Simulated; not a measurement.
Fr2+, configuration [Hg] 6p5. Method: Dirac Kohn-Sham, PBEsol, spin-unpolarised, spherical densities, finite nucleus; open shells fill j = l - 1/2 first; Fermi nuclear charge, rms radius 5.6951 fm; computed with a radial shooting solver on a logarithmic mesh with Libxc functionals.

Radial electron density D(r) = 4 pi r^2 rho(r):

r (bohr),D(r) (e/bohr)
0.002211,47.37
0.002575,56.26
0.002997,66.12
0.003461,76.20
0.00403,87.34
0.004691,98.52
0.005418,108.6
0.006307,118.0
0.007342,125.4
0.00848,129.7
0.009872,131.2
0.01149,129.4
0.01327,125.4
0.01545,120.2
0.01799,116.2
0.02077,115.9
0.02418,121.0
0.02815,131.8
0.03251,145.3
0.03785,158.7
0.04407,165.7
0.05089,163.3
0.05924,152.3
0.06897,139.0
0.08029,132.7
0.09273,137.8
0.108,150.8
0.1257,158.8
0.1451,151.3
0.169,127.8
0.1967,103.2
0.2272,93.93
0.2645,100.9
0.3079,110.3
0.3556,106.1
0.4139,85.55
0.4819,60.12
0.5565,43.08
0.6479,35.08
0.7542,31.65
0.871,27.40
1.014,20.95
1.18,14.66
1.363,10.43
1.587,7.731
1.848,5.889
2.151,4.218
2.484,2.718
2.892,1.437
3.367,0.6180
3.888,0.2259
4.526,0.06122
5.269,0.01235
6.086,0.001971
7.085,0.0001937

D(r) has 4 maxima, at r = 0.00979, 0.0455, 0.127, 0.320 bohr, and minima at 0.0196, 0.0809, 0.227 bohr, inside which lie 2.06, 11.00, 30.06 electrons.

Timing: the calculation behind this needed 0.24 s (wall time) on one thread (processor not recorded).
